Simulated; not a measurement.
Species: Er V. Configuration: [Xe] 4f10.

Calculated with a radial shooting solver on a logarithmic mesh with Libxc functionals: scalar-relativistic Kohn-Sham, LDA (Slater exchange, Perdew-Wang correlation), spin-unpolarised, spherical densities, finite nucleus; Fermi nuclear charge, rms radius 5.2516 fm.

Energy parts (eV):
| part | energy |
|---|---|
| total | -355746.00 |
| kinetic | 385532.20 |
| electron-nucleus | -869756.56 |
| Hartree | 135754.17 |
| exchange-correlation | -7275.81 |

Orbitals (lengths in bohr, moments of r in powers of bohr; <r^-3> diverges for s and p1/2):
| orbital | occ. | eigenvalue (eV) | <r^-3> | <1/r> |
|---|---|---|---|---|
| 1s | 2 | -57364.90 | - | 77.48 |
| 2s | 2 | -9685.090 | - | 18.04 |
| 2p | 6 | -8577.451 | 14310 | 16.67 |
| 3s | 2 | -2214.055 | - | 6.649 |
| 3p | 6 | -1877.002 | 3080 | 6.215 |
| 3d | 10 | -1453.697 | 409.1 | 5.893 |
| 4s | 2 | -480.9630 | - | 2.819 |
| 4p | 6 | -369.7119 | 702.9 | 2.581 |
| 4d | 10 | -220.4844 | 78.82 | 2.286 |
| 4f | 10 | -56.5743 | 11.96 | 1.763 |
| 5s | 2 | -99.6107 | - | 1.107 |
| 5p | 6 | -71.7742 | 104.2 | 0.9469 |
| 5d | 0 | -38.4164 | 7.066 | 0.6845 |
| 6s | 0 | -33.5400 | - | 0.4816 |

The highest occupied level is 4f at -56.574 eV. The density falls to 0.001 e/bohr^3 at r = 2.97 bohr. Summed over all electrons, <r^2> = 30.31 bohr^2, which gives a Langevin (diamagnetic) susceptibility term of -24 x 10^-6 cm^3/mol.

Cost: the calculation behind this took 0.15 s on one thread (processor not recorded).
